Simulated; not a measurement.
Reactions of C2H10OSi2 (`O[SiH2]CC[SiH3]`).

Computed with an electronic-structure code on PBE0-D4/def2-TZVP structures; ΔE is electronic, products minus reactants. CCSD(T)/CBS is the MP2 limit (def2-TZVPP, def2-QZVPP) plus CCSD(T) − MP2 in def2-TZVPP, frozen cores. This one scheme is used for every species. def2 core potentials past Kr. For Ge, Sn outer-core shells are correlated without core-valence functions, which leaves a few kJ/mol of doubt a bond. Scalar relativity is left out up to krypton. Each species was taken in one conformer, which may not be the lowest.

Order these by ΔE at CCSD(T)/CBS, lowest first. (An estimate is asked.)
A. `O[SiH2]CC[SiH3]` + `[OH][Al]([OH])[Cl]` → `[OH][Al]([Cl])[O][SiH3]` + `CC[SiH2]O`
B. `O[SiH2]CC[SiH3]` + `NCF` → `FCNC[SiH3]` + `C[SiH2]O`
C. `O[SiH2]CC[SiH3]` + `[Cl][SnH]([Cl])[Cl]` → `[SiH3][Sn]([Cl])([Cl])[Cl]` + `CC[SiH2]O`
D. `O[SiH2]CC[SiH3]` → `C[SiH](C)O[SiH3]`
E. `O[SiH2]CC[SiH3]` + HCl → `[SiH3]CC[SiH2]Cl` + H₂O
F. `O[SiH2]CC[SiH3]` + `[Cl][GeH3]` → `[SiH3][CH2][GeH2][Cl]` + `C[SiH2]O`
G. `O[SiH2]CC[SiH3]` + `S[SiH2]Cl` → `O[SiH2]S[SiH2]Cl` + `CC[SiH3]`
H. `O[SiH2]CC[SiH3]` + `O[SiH2]F` → `O[SiH2]O[SiH2]F` + `CC[SiH3]`

D (-176.5 kJ/mol), H (-133.6 kJ/mol), A (-116.6 kJ/mol), G (-83.0 kJ/mol), F (-64.9 kJ/mol), C (-56.1 kJ/mol), E (-12.1 kJ/mol), B (+23.4 kJ/mol).

Largest T1 diagnostic: 0.012, for `O[SiH2]O[SiH2]F`.

Wall-clock times of runs on species here: PBE0-D4/def2-TZVP vibrational analysis (16 runs), 0.8 s to 6.8 min each. They ran on 2 to 4 threads of various AMD EPYC, Arm Neoverse and Intel Xeon processors (where recorded), plus one NVIDIA H100 GPU for one of the runs. Some shared hosts and GPUs; development build.
